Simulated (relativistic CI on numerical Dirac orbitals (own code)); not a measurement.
Sensitivity of the levels of Cn⁶⁸⁺ to α and to the nuclear radius

Calculated at this level of theory: Dirac-Coulomb-Breit CI, KLI orbitals optimised for each configuration, derivatives by finite differences, unscaled Slater integrals, QED left out (own radial code, finite nucleus).

Configurations in the expansion (outside the closed core [Ar] 3d10): 4s2 4p6 4d8, 4s2 4p6 4d7 4f, 4s2 4p5 4d9, 4s2 4p4 4d10, 4s2 4p5 4d8 4f, 4s 4p6 4d9, 4s 4p6 4d8 4f, 4p6 4d10. Levels of other configurations are missing.

With x = (α/α₀)² − 1 an excitation energy changes as ω = ω₀ + qx; K = 2q/ω₀ is the relative enhancement. Terms are leading LS components, so labels can repeat. The field-shift factor is F = δν/δ⟨r²⟩ for the transition from the lowest level.

Lowest level 4s2 4p6 4d8 3F_4.

| Level | ω₀ (cm⁻¹) | q (cm⁻¹) | F (GHz/fm²) |
| --- | --- | --- | --- |
| 4s2 4p6 4d8 1D_2 | 51197 | 2530 | -2.69 |
| 4s2 4p6 4d8 1S_0 | 176964 | 9498 | 6.75 |
| 4s2 4p6 4d8 3F_3 | 1212852 | 1.293e+06 | 362 |
| 4s2 4p6 4d8 3P_2 | 1269305 | 1.295e+06 | 363 |
| 4s2 4p6 4d8 3P_1 | 1295866 | 1.297e+06 | 368 |
| 4s2 4p6 4d8 1G_4 | 1297149 | 1.289e+06 | 368 |
| 4s2 4p6 4d8 3F_2 | 2469875 | 2.588e+06 | 723 |
| 4s2 4p6 4d8 3P_0 | 2611058 | 2.591e+06 | 737 |
| 4s2 4p6 4d7 4f 3G°_4 | 3022890 | 23640 | 540 |
| 4s2 4p6 4d7 4f 3H°_5 | 3049053 | 28950 | 543 |
| 4s2 4p6 4d7 4f 3F°_3 | 3061611 | 33030 | 543 |
| 4s2 4p6 4d7 4f 3P°_2 | 3063628 | 26880 | 541 |
| 4s2 4p6 4d7 4f 3H°_6 | 3077199 | 18260 | 541 |
| 4s2 4p6 4d7 4f 3F°_2 | 3078685 | 29970 | 539 |
| 4s2 4p6 4d7 4f 3I°_7 | 3080508 | 11240 | 543 |
| 4s2 4p6 4d7 4f 3D°_1 | 3103695 | 32420 | 530 |
| 4s2 4p6 4d7 4f 3G°_4 | 3117870 | 26470 | 537 |
| 4s2 4p6 4d7 4f 3G°_3 | 3139423 | 29650 | 545 |
| 4s2 4p6 4d7 4f 3P°_0 | 3169642 | 31620 | 546 |
| 4s2 4p6 4d7 4f 3F°_3 | 3211259 | 33680 | 550 |
| 4s2 4p6 4d7 4f 3H°_5 | 3216488 | 26120 | 550 |
| 4s2 4p6 4d7 4f 3P°_1 | 3233973 | 40020 | 544 |
| 4s2 4p6 4d7 4f 3G°_4 | 3245390 | 33340 | 550 |

At this charge energies of transitions that change n are usually good to better than 1 %, and those within a shell (Δn = 0) to a few per cent.

Problem. Which transition from the lowest level has the largest |K|?

Solution. 4s2 4p6 4d8 3F_3 at 1212852 cm⁻¹, K = 2.13.
